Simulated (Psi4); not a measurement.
C2H6N, charge -1, singlet, at a GFN2-xTB geometry of the parent state (a state made from the parent by changing its charge) (a gas-phase anion, which may not be bound at this level); B3LYP/3-21G in Psi4.

Psi4 was given this input:
```
memory 2 GB

molecule mol {
-1 1
  C     1.200912   -0.354090   -0.260352
  N     0.155141    0.394165    0.264962
  C    -1.196764   -0.024490   -0.005583
  H     1.056730   -0.730615   -1.256111
  H     2.188297   -0.053528    0.034763
  H     0.305443    0.674538    1.225927
  H    -1.482562   -0.937816    0.533842
  H    -1.296212   -0.215077   -1.073546
  H    -1.882568    0.774819    0.275993
}

set basis 3-21g
set reference rks

energy('b3lyp')
print_variables()
```

### Question
What does Psi4 print? Leave out banner, timings and long lists.

### Answer

```
   => Loading Basis Set <=

    Name: 3-21G
    Role: ORBITAL
    Keyword: BASIS

         ---------------------------------------------------------
                                   SCF
               by Justin Turney, Rob Parrish, Andy Simmonett
                          and Daniel G. A. Smith
                              RKS Reference
         ---------------------------------------------------------

  ==> Geometry <==

    Molecular point group: c1
    Full point group: C1

    Geometry (in Angstrom), charge = -1, multiplicity = 1:

       Center              X                  Y                   Z               Mass
    ------------   -----------------  -----------------  -----------------  -----------------
         C            1.175879952572    -0.365101720649    -0.266206770407    12.000000000000
         N            0.130108952572     0.383153279351     0.259107229593    14.003074004430
         C           -1.221796047428    -0.035501720649    -0.011437770407    12.000000000000
         H            1.031697952572    -0.741626720649    -1.261965770407     1.007825032230
         H            2.163264952572    -0.064539720649     0.028908229593     1.007825032230
         H            0.280410952572     0.663526279351     1.220072229593     1.007825032230
         H           -1.507594047428    -0.948827720649     0.527987229593     1.007825032230
         H           -1.321244047428    -0.226088720649    -1.079400770407     1.007825032230
         H           -1.907600047428     0.763807279351     0.270138229593     1.007825032230

  Running in c1 symmetry.

  Rotational constants: A =      1.43409  B =      0.32880  C =      0.28609 [cm^-1]
  Rotational constants: A =  42992.79145  B =   9857.16248  C =   8576.71796 [MHz]
  Nuclear repulsion =   78.054604425601056

  Charge       = -1
  Multiplicity = 1
  Electrons    = 26
  Nalpha       = 13
  Nbeta        = 13

  ==> Algorithm <==

  SCF Algorithm Type is DF.
  DIIS enabled.
  MOM disabled.
  Fractional occupation disabled.
  Guess Type is SAD.
  Energy threshold   = 1.00e-06
  Density threshold  = 1.00e-06
  Integral threshold = 1.00e-12

  ==> Primary Basis <==

  Basis Set: 3-21G
    Blend: 3-21G
    Number of shells: 27
    Number of basis functions: 39
    Number of Cartesian functions: 39
    Spherical Harmonics?: false
    Max angular momentum: 1

  ==> DFT Potential <==

   => LibXC <=

    Version 7.1.2
[...]
   @DF-RKS iter   5:  -133.65280898182840   -6.30270e-03   3.62258e-04 ADIIS/DIIS
   @DF-RKS iter   6:  -133.65290972593311   -1.00744e-04   4.66386e-05 DIIS
   @DF-RKS iter   7:  -133.65291101496805   -1.28903e-06   3.20149e-05 DIIS
   @DF-RKS iter   8:  -133.65291184871398   -8.33746e-07   6.68082e-06 DIIS
   @DF-RKS iter   9:  -133.65291190848649   -5.97725e-08   1.08273e-06 DIIS
   @DF-RKS iter  10:  -133.65291191293591   -4.44942e-09   2.18047e-07 DIIS
  Energy and wave function converged.

  ==> Post-Iterations <==

   Electrons on quadrature grid:
      Ntotal   =   26.0000355490 ; deviation = 3.555e-05

    Orbital Energies [Eh]
    ---------------------

    Doubly Occupied:

[...]
      13A      0.216097

    Virtual:

[...]
    Final Occupation by Irrep:
              A
    DOCC [    13 ]
    NA   [    13 ]
    NB   [    13 ]

  @DF-RKS Final Energy:  -133.65291191293591

   => Energetics <=

    Nuclear Repulsion Energy =             78.0546044256010561
    One-Electron Energy =                -340.2167923630138944
    Two-Electron Energy =                 144.9199543911661578
    DFT Exchange-Correlation Energy =     -16.4106783666891971
    Empirical Dispersion Energy =           0.0000000000000000
    VV10 Nonlocal Energy =                  0.0000000000000000
    Total Energy =                       -133.6529119129359060

Computation Completed

Properties will be evaluated at   0.000000,   0.000000,   0.000000 [a0]

Properties computed using the SCF density matrix

 Multipole Moments:

 ------------------------------------------------------------------------------------
     Multipole            Electronic (a.u.)      Nuclear  (a.u.)        Total (a.u.)
 ------------------------------------------------------------------------------------

 L = 1.  Multiply by 2.5417464519 to convert [e a0] to [Debye]
 Dipole X            :         -0.1245576           -1.1825872           -1.3071448
 Dipole Y            :          1.2788255           -0.5202360            0.7585895
 Dipole Z            :          0.6871801           -0.2766129            0.4105672
 Magnitude           :                                                    1.5660942

 ------------------------------------------------------------------------------------

  Variable Map:
  ----------------------------------------------------------------------------
[...]
  Array Variable Map:
  ----------------------------------------------------------------------------
[...]
[...]
```
